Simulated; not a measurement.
Isoelectronic series with 58 electrons, all held in the configuration [Kr] 4d10 4f12, which need not be the ground one along the series. All-electron calculation, scalar-relativistic Kohn-Sham, PBE, spin-polarised, spherical densities, finite nucleus; open shells are filled with parallel spins first (spin-orbit coupling, left out, can overturn this in heavy ions); Fermi nuclear charge, rms radius of each element as measured or else 0.836 A^(1/3) + 0.57 fm. Program: a radial shooting solver on a logarithmic mesh with Libxc functionals. Total energies (hartree) and orbital eigenvalues (eV):

\begin{tabular}{lrrrr}
ion & E (hartree) & 4f down & 4f up & 4d down \\ \hline
No44+ & -35436.2767 & -2207.356 & -2212.129 & -2648.256 \\
Db47+ & -38136.8788 & -2486.061 & -2491.078 & -2955.213 \\
Hs50+ & -40984.8481 & -2780.302 & -2785.561 & -3278.696 \\
Rg53+ & -43987.8067 & -3090.075 & -3095.575 & -3618.789 \\
Fl56+ & -47159.7449 & -3415.370 & -3421.111 & -3975.568 \\
Ts59+ & -50514.9787 & -3756.188 & -3762.170 & -4349.121 \\
\end{tabular}

Timing: 6 timed runs behind this took 0.29 to 5.6 s of wall time each (median 0.29 s), on one thread of Arm Neoverse N1. The hosts were shared, so the times are rough.
